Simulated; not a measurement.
# Reading a saddle point

A first-order saddle point of C$_{2}$H$_{4}$BrF, singlet, PBE0-D4/def2-TZVP, with one imaginary mode of 1208i cm⁻¹:

```
atom    x (Å)    y (Å)    z (Å)
 Br1  -1.6673  -1.1946   1.3297
  C2  -0.3394   0.4215  -0.6022
  F3  -0.6208  -0.1592  -1.7157
  H4  -1.0706   1.1597  -0.2916
  C5   0.8157   0.0837   0.1006
  H6   1.1902   0.8520   0.7707
  H7   1.5466  -0.5192  -0.4277
  H8   0.1456  -0.6439   0.8363
```

Computed with an electronic-structure code (basis: def2-TZVPP and def2-QZVPP); correlated methods freeze the cores. Filled d shells of the heavier atoms are correlated. The def2 sets are not built for correlating such inner shells, so the correlated values are less sure here. Extrapolation: Hartree–Fock as exp(−7.88 √X), correlation as X^−2.97.

(1) Which contacts change along the imaginary mode, and what lies on either side? (Judge from chemistry; the calculation decides.)

(2) Which side is lower, and how far does the saddle lie above each? (An estimate is asked for; the value comes from the calculation.)

No T1 diagnostic of these runs exceeds 0.022.

Results:

(1) By the calculation: The step is C₂H₄BrF (CC(F)Br) → C₂H₃F (C=CF) + HBr, with the molecules in contact on both sides. Shortening one way: Br1–H8; lengthening the same way: Br1–C2, C5–H8.
```csv
pair,one side (Å),saddle (Å),other side (Å)
Br1–H8,3.03,1.96,1.43
Br1–C2,1.96,2.85,3.93
C5–H8,1.09,1.23,2.31
```

(2) By the calculation: The side with Br1–C2, C5–H8 short is lower by 21.12 kcal/mol; the saddle lies 57.41 kcal/mol above it and 36.29 kcal/mol above the other (CCSD(T) at an estimated basis limit (MP2 extrapolated from triple and quadruple zeta, plus CCSD(T) − MP2 in triple zeta); electronic energies).

For scale, one of the runs: CCSD(T)/def2-TZVPP, 197 basis functions, launched by `dft run in.yaml --threads 4 --pin off --events-out ev --progress --plain --max-ram 9574MiB`. Hardware: 4 CPU threads of an Intel Xeon Platinum 8259CL, shared host. Wall time 64 s; peak host memory 2.6 GiB.
